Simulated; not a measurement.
Results of a calculation; reference values are marked as such.
Initial-state core-level shifts of neutral polonium when its valence configuration changes from [Hg] 6p4. Code: a radial shooting solver on a logarithmic mesh with Libxc functionals. Model: scalar-relativistic Kohn-Sham, SCAN, spin-polarised, spherical densities, finite nucleus; open shells are filled with parallel spins first (spin-orbit coupling, left out, can overturn this in heavy ions); meta-GGA in the generalised Kohn-Sham scheme; Fermi nuclear charge, rms radius 5.5628 fm. Shifts are changes of the shell-averaged eigenvalues in eV (positive: less bound); the change of the density at the nucleus, which sets a Mossbauer isomer shift, is in e/bohr^3, on a base of 3.486e+06.

valence                          1s       2s       3p       4p  density at nucleus
[Xe] 4f14 5d9 6s2 6p5        -6.640   -6.900   -6.740   -6.556              +117.6
[Xe] 4f14 5d10 6s1 6p5       -1.813   -1.774   -1.795   -1.807              -379.9
[Xe] 4f14 5d10 6s1.5 6p4.5   -0.894   -0.877   -0.886   -0.892              -188.1
[Xe] 4f14 5d9 6s1 6p6        -8.364   -8.587   -8.449   -8.280              -296.9
[Xe] 4f13.5 5d9.5 6s1 6p6   -16.141  -17.056  -18.107  -15.766              -173.4
[Xe] 4f13 5d10 6s1 6p6      -24.007  -25.630  -27.885  -23.284               -48.4
[Xe] 4f13 5d10 6s2 6p5      -22.292  -23.948  -26.183  -21.574              +368.4
[Xe] 4f13.5 5d8.5 6s2 6p6   -21.088  -22.327  -23.170  -20.597              +358.2
[Xe] 4f14 5d9.5 6s0.5 6p6    -5.968   -6.045   -5.995   -5.922              -535.0

Time and hardware: 10 timed runs behind this needed 0.46 to 0.61 s of wall time each (median 0.48 s), on one thread (processor not recorded).
